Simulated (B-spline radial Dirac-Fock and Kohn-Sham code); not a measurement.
**Photoemission from At³⁺ at 2130 eV, detector at θ = 54.7°, φ = 0°**

System: astatine as At³⁺, configuration 1s2 2s2 2p6 3s2 3p6 3d10 4s2 4p6 4d10 4f14 5s2 5p6 5d10 6s2 6p2. These are calculated numbers from a B-spline atomic structure program; the model is Dirac-Hartree-Slater photoionisation with a Latter tail; cross sections with all multipoles, angular parameters from the dipole term and its interference with E2. Thresholds are orbital energies of the model. For linearly polarised light dσ/dΩ = σ/(4π) [1 + β P₂(cos θ) + (δ + γ cos²θ) sin θ cos φ], with θ from the polarisation vector and φ the angle between the beam and the projection of the electron momentum on the plane normal to the polarisation. The dipole factor is 1 + βP₂ and the non-dipole term is the rest of the bracket. Open shells are filled statistically over j.

```
subshell  threshold (eV)  σ (kb)     β      γ       δ  dipole factor  non-dipole term  dσ/dΩ (kb/sr)
      4s          1053.9    17.3  1.80   0.71   0.000          1.002           +0.194           1.64
   4p1/2           923.2    20.1  1.48   0.49   0.011          1.001           +0.141           1.83
   4p3/2           773.7    55.1  1.46   0.24   0.005          1.001           +0.070           4.70
   4d3/2           559.1    72.3  1.20  -0.05   0.011          1.001           -0.006           5.73
   4d5/2           531.0     103  1.29  -0.06   0.011          1.001           -0.007           8.19
   4f5/2           249.6    59.0  1.06   0.31   0.100          1.001           +0.166           5.48
   4f7/2           242.8    74.4  1.06   0.33   0.101          1.001           +0.171           6.94
      5s           228.2    4.74  1.83   0.47  -0.001          1.002           +0.127          0.425
   5p1/2           180.6    4.98  1.65   0.26  -0.006          1.001           +0.066          0.423
   5p3/2           149.5    12.1  1.60   0.11  -0.003          1.001           +0.027          0.991
   5d3/2           80.58    10.8  1.34  -0.04   0.013          1.001            0.000          0.862
   5d5/2           76.30    15.2  1.39  -0.03   0.012          1.001           +0.002           1.21
      6s           51.97   0.875  1.84   0.43  -0.001          1.002           +0.115         0.0778
   6p1/2           39.63   0.256  1.68   0.22  -0.007          1.001           +0.056         0.0215
   6p3/2           35.02   0.595  1.62   0.09  -0.004          1.001           +0.022         0.0484
```
